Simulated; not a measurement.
`C[Se][Zr]([F])([F])[N](C)C` + `[Cl][InH][I]` → `C[Se][InH][Cl]` + `C[N](C)[Zr]([F])([F])[I]`  (redistribution)

Program: an electronic-structure code. Geometries: PBE0-D4/def2-TZVP. ΔE: electronic, gas phase. CBS: MP2 limit from def2 TZ/QZ plus the TZ coupled-cluster correction, frozen cores. Functionals use def2-TZVPP. B3LYP here is the variant with VWN-RPA as its local correlation; programs differ in this. HSE06 is defined as in plane-wave codes. def2 core potentials past Kr. For I, In, Se, Zr outer-core shells are correlated without core-valence functions, which leaves a few kJ/mol of doubt a bond. Scalar relativity is left out up to krypton. One conformer a species, not always the lowest.

```tsv
level	ΔE (kJ/mol)	difference from CCSD(T)/CBS
LDA (SPW92)	-36.3	-3.8
PBE-D4	-32.2	0.3
revPBE-D4	-30.6	1.9
r2SCAN-D4	-34.3	-1.8
B97M-V	-32.5	0.0
PBE0-D4	-32.6	-0.1
B3LYP-D4	-31.8	0.7
r2SCANh-D4	-34.2	-1.7
r2SCAN0-D4	-34.1	-1.6
HSE06-D4	-32.6	-0.1
BHLYP-D4	-32.4	0.1
CAM-B3LYP-D4	-33.0	-0.5
ωB97X-V	-33.3	-0.8
ωB97M-V	-33.6	-1.1
B2PLYP	-34.8	-2.3
revPBE	-32.8	-0.3
BLYP	-33.1	-0.6
r2SCAN	-35.2	-2.7
PBE0	-33.9	-1.4
r2SCAN0	-35.0	-2.5
HSE06	-33.9	-1.4
BHLYP	-33.6	-1.1
CAM-B3LYP	-34.4	-1.9
LC-ωPBE	-34.8	-2.3
RPA@PBE/def2-TZVPP	-32.3	0.2
HF/def2-SVP	-28.5	4.0
MP2/def2-SVP	-27.5	5.0
CCSD/def2-SVP	-25.9	6.6
CCSD(T)/def2-SVP	-26.1	6.4
HF/def2-TZVPP	-32.7	-0.2
MP2/def2-TZVPP	-37.2	-4.7
SCS-MP2/def2-TZVPP	-35.7	-3.2
CCSD/def2-TZVPP	-33.6	-1.1
CCSD(T)/def2-TZVPP	-33.8	-1.3
HF/def2-QZVPP	-32.9	-0.4
MP2/def2-QZVPP	-36.5	-4.0
SCS-MP2/def2-QZVPP	-35.1	-2.6
HF/CBS(def2)	-32.9	-0.4
MP2/CBS(def2)	-35.9	-3.4
CCSD/CBS(def2)	-32.3	0.2
CCSD(T)/CBS	-32.5	0
```

Largest T1 diagnostic among the species: 0.015.

Leaving LDA and LC-ωPBE aside and taking each functional with its dispersion term where it has one, the values, not all of them listed here, spread over 4.8 kJ/mol, from PBE-QIDH to revPBE-D4. At CCSD(T), def2-SVP lies +6.4 kJ/mol from the extrapolated value and def2-TZVPP −1.3 kJ/mol.

CCSD(T)/CBS has its own doubt, a few kJ/mol and more with outer-core shells, so smaller differences from it don't rank the levels.

Wall times of runs on species here (4 to 17 atoms): revPBE-D4/def2-TZVPP single point (4 runs), 1 to 6 s each on 2 to 4 threads, plus one NVIDIA H100 GPU for 2 of the runs; B3LYP-D4/def2-TZVPP single point (4 runs), 2.6 to 10 s each on 2 to 4 threads, plus one NVIDIA H100 GPU for 2 of the runs; wB97X-V/def2-TZVPP single point (4 runs), 3.7 to 12 s each on 2 to 4 threads, plus one NVIDIA H100 GPU for 2 of the runs; PBE0-D4/def2-TZVP vibrational analysis (3 runs), 28 s to 3.8 min each on 2 to 4 threads, plus one NVIDIA H100 GPU for one of the runs. The processor was AMD EPYC 7R13 (where recorded). Some hosts and some GPUs were shared, and the program was a development build.
